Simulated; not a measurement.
All-electron atom: the nobelium ion No41+ in [Kr] 4d10 4f14 5d1 (not the ground configuration).

Method: Dirac Kohn-Sham, LDA (Slater exchange, Perdew-Wang correlation), spin-unpolarised, spherical densities, finite nucleus; open shells fill j = l - 1/2 first; Fermi nuclear charge, rms radius 5.9 fm (estimated from 0.836 A^(1/3) + 0.57 fm); computed with a radial shooting solver on a logarithmic mesh with Libxc functionals.

Energy parts (eV):
| part | energy |
|---|---|
| total | -975257.12 |
| kinetic | 1278448.26 |
| electron-nucleus | -2500539.38 |
| Hartree | 260551.13 |
| exchange-correlation | -13717.14 |

Orbitals (lengths in bohr, moments of r in powers of bohr; <r^-3> diverges for s and p1/2; r(max) is where P^2 peaks):
| orbital | occ. | eigenvalue (eV) | <r^-3> | r(max) | <r^2> | <1/r> | small-component weight |
|---|---|---|---|---|---|---|---|
| 1s1/2 | 2 | -150882.6 | - | 0.006642 | 0.0001932 | 149.3 | 1.63e-01 |
| 2s1/2 | 2 | -30549.75 | - | 0.04115 | 0.002790 | 38.78 | 3.92e-02 |
| 2p1/2 | 2 | -29678.91 | - | 0.02830 | 0.001865 | 38.91 | 3.96e-02 |
| 2p3/2 | 4 | -23191.87 | 51810 | 0.03863 | 0.003016 | 25.72 | 3.18e-02 |
| 3s1/2 | 2 | -9016.575 | - | 0.1169 | 0.01810 | 13.94 | 1.37e-02 |
| 3p1/2 | 2 | -8605.817 | - | 0.1072 | 0.01602 | 13.88 | 1.37e-02 |
| 3p3/2 | 4 | -7064.015 | 13530 | 0.1274 | 0.02196 | 10.37 | 1.14e-02 |
| 3d3/2 | 4 | -6417.141 | 2439 | 0.09702 | 0.01623 | 10.28 | 1.13e-02 |
| 3d5/2 | 6 | -6124.439 | 1753 | 0.1022 | 0.01777 | 9.654 | 1.08e-02 |
| 4s1/2 | 2 | -3427.412 | - | 0.2575 | 0.08061 | 6.054 | 5.31e-03 |
| 4p1/2 | 2 | -3233.599 | - | 0.2520 | 0.07887 | 5.962 | 5.22e-03 |
| 4p3/2 | 4 | -2797.421 | 3928 | 0.2890 | 0.1022 | 4.763 | 4.36e-03 |
| 4d3/2 | 4 | -2491.601 | 686.8 | 0.2745 | 0.09759 | 4.609 | 4.16e-03 |
| 4d5/2 | 6 | -2413.257 | 480.3 | 0.2844 | 0.1042 | 4.392 | 3.97e-03 |
| 4f5/2 | 6 | -2013.501 | 128.7 | 0.2338 | 0.08967 | 4.184 | 3.65e-03 |
| 4f7/2 | 8 | -1990.648 | 118.9 | 0.2380 | 0.09249 | 4.103 | 3.57e-03 |
| 5d3/2 | 1 | -1353.885 | 249.3 | 0.5681 | 0.3601 | 2.446 | 1.87e-03 |
| 5d5/2 | 0 | -1325.509 | 176.4 | 0.5828 | 0.3767 | 2.369 | 1.82e-03 |

The highest occupied level is 5d3/2 at -1353.9 eV. Summed over all electrons, <r^2> = 3.731 bohr^2, which gives a Langevin (diamagnetic) susceptibility term of -2.96 x 10^-6 cm^3/mol.

The calculation behind this took 0.13 s (wall time) on one thread (processor not recorded).
